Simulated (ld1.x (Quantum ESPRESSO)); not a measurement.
## PBEsol ultrasoft dataset for boron (B), scalar-relativistic all-electron reference.

Input for ld1.x (Quantum ESPRESSO) 7.5:

```
&input
   title='B', zed=5., rel=1, dft='PBESOL', iswitch=3,
   config='[He] 2s2 2p1 3d-2',
   nld=3, rlderiv=4.65, eminld=-3.0, emaxld=5.0, deld=0.02
 /
 &inputp
   pseudotype=3, tm=.true., lloc=-2, rcloc=2.30,
   nlcc=.false.,
   which_augfun='PSQ', rmatch_augfun=1.10,
   file_pseudopw='B.UPF', file_wfcaegen='ae.wfc', file_wfcncgen='nc.wfc', file_beta='beta', file_chi='chi', file_wfcusgen='us.wfc'
 /
6
2S  1  0   2.00   0.00  1.00  1.10  0.0
2S  1  0   0.00   2.40  1.00  1.10  0.0
2P  2  1   1.00   0.00  3.10  4.30  0.0
2P  2  1   0.00   1.45  3.10  4.30  0.0
3D  3  2  -2.00   0.25  2.80  3.90  0.0
3D  3  2  -2.00   1.75  2.80  3.90  0.0
 &test
   configts(1)='2s2 2p1'
 /
```

Command:

```bash
ld1.x < B.in > B.out
```

The program printed (shortened: banner, matrices, multipoles, cross overlaps and the repeated all-electron block are left out):

```
[... start of the log left out ...]

     Etot =     -48.939619 Ry,     -24.469810 Ha,    -665.857443 eV

     Ekin =      48.734958 Ry,      24.367479 Ha,     663.072881 eV
     Encl =    -113.420501 Ry,     -56.710251 Ha,   -1543.164533 eV
     Eh   =      23.055873 Ry,      11.527936 Ha,     313.691127 eV
     Exc  =      -7.309949 Ry,      -3.654974 Ha,     -99.456918 eV

     normalization and overlap integrals

     s(1S/1S) =  1.000000  <r> =   0.3303  <r2> =    0.1482  r(max) =   0.2103
     s(2S/2S) =  1.000000  <r> =   1.9587  <r2> =    4.6280  r(max) =   1.5152
     s(2P/2P) =  1.000000  <r> =   2.3021  <r2> =    6.8779  r(max) =   1.5929

     ------------------------ End of All-electron run ------------------------

     --------------------- Generating US pseudopotential ---------------------

      Generating local potential from pseudized AE potential:
      Matching radius rcloc =   2.3000
      Enforcing V''(0)=0 (lloc=-2)

      Local pseudo, rcloc= 2.318 Estimated cut-off energy=     5.63 Ry
      Wfc-us  2S rcutus= 1.095  Estimated cut-off energy=    34.25 Ry
      Wfc-us  2S rcutus= 1.095  Estimated cut-off energy=    38.61 Ry
      Wfc-us  2P rcutus= 4.330  Estimated cut-off energy=     4.40 Ry
      Wfc-us  2P rcutus= 4.330  Estimated cut-off energy=     6.37 Ry
      Wfc-us  3D rcutus= 3.918  Estimated cut-off energy=     6.89 Ry
      Wfc-us  3D rcutus= 3.918  Estimated cut-off energy=    13.28 Ry

 %%%%%%%%%%%%%%%%%%%%%%%%%%%%%%%%%%%%%%%%%%%%%%%%%%%%%%%%%%%%%%%%%%%%%%%%%%%%%%
     Error in routine find_q (1):
     problem finding q
 %%%%%%%%%%%%%%%%%%%%%%%%%%%%%%%%%%%%%%%%%%%%%%%%%%%%%%%%%%%%%%%%%%%%%%%%%%%%%%

     stopping ...
```

The run stopped because no Bessel wave vectors were found that match the logarithmic derivative at the chosen radius.

The run took about 0.1 s on one core of a shared server CPU.
